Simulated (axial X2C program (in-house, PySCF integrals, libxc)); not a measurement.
DbS: from the spin-free to the two-component result

All values were computed with an in-house all-electron X2C program for linear molecules (integrals from PySCF). Spin-free means the one-electron spin-free X2C Hamiltonian; two-component (2c) means X2C with spin–orbit coupling and atomic mean-field two-electron Coulomb and Gaunt terms, so the difference of the two also holds small scalar two-electron terms. Basis: Db dyall-cv3z [15s16p12d9f4g], S dyall-av3z [9s8p3d2f] (cores contracted in-house); Gaussian nuclei, density fitting, unrestricted open shells. Masses: Db 268 u (mass number), S 31.972 u.

Spin-free state: M_S = 1/2, Λ = 2 (beyond evenly filled blocks: δ+α); fragments Db + S.

```tsv
level	Re (Å)	ωe (cm⁻¹)	De (eV)	μ (D)
PBE0	2.172	540.1	5.874	-3.82
r2SCAN0	2.166	547.9	5.536	-3.86
BLYP	2.210	498.9	5.986	-3.48
BP86	2.193	512.8	6.219	-3.37
```

Dipoles are positive if S is the positive end.

(1) Within this multiplet, which Ω should lie lowest by the rule for regular and inverted multiplets?

Two-component determinant lowest at the distance of the search:

Ω = 3/2 (⟨Sz⟩ = -0.46, ⟨Lz⟩ = 1.96 at PBE0); fragments Db + S.

```csv
level,Re (Å),ωe (cm⁻¹),De (eV),μ (D)
PBE0,2.172,536.6,5.685,-3.79
r2SCAN0,2.165,544.3,n/a,-3.77
BLYP,2.210,494.2,5.668,-3.51
BP86,2.192,508.9,5.962,-3.39
```

(2) From the two tables, how do the constants change at the PBE0 level (2c against spin-free)?

Occupations by symmetry block were frozen at the best pattern of an incomplete PBE0 search. Dissociation energies refer to the lowest single-determinant-based atoms at the same level and basis. De is not given where an atomic determinant may have missed its ground term or J level, or where the truncated virtual space spoils (T). Density functionals use the spin component along the axis (collinear). The 2c atoms are single determinants rather than J levels; their spin–orbit lowering is only partly caught, and De is too large by that part. This holds for PBE0, BLYP, BP86. Without a current term, density functionals place determinants with orbital angular momentum somewhat too high. The determinant is spin-polarised beyond a pure state at some levels (its spin-free form has ⟨S²⟩ too high), which makes Re and μ there less reliable. The stretched end of a curve changes character and is left out.

Answers

(1) The open δ shell holds one electron, so the multiplet is regular: Ω = Λ − 1/2 = 3/2. The PBE0 2c search agrees.

(2) At the PBE0 level Re stays the same within 0.001 Å and ωe drops by 3.5 cm⁻¹; De is not compared, since the atomic limits differ or miss part of their spin–orbit lowering.

Cost: 8 timed runs behind this (inputs of 2 atoms) needed 9.4 to 50 s of wall time each (median 14 s), on 2 threads of Arm Neoverse V1. The hosts were shared with other jobs.
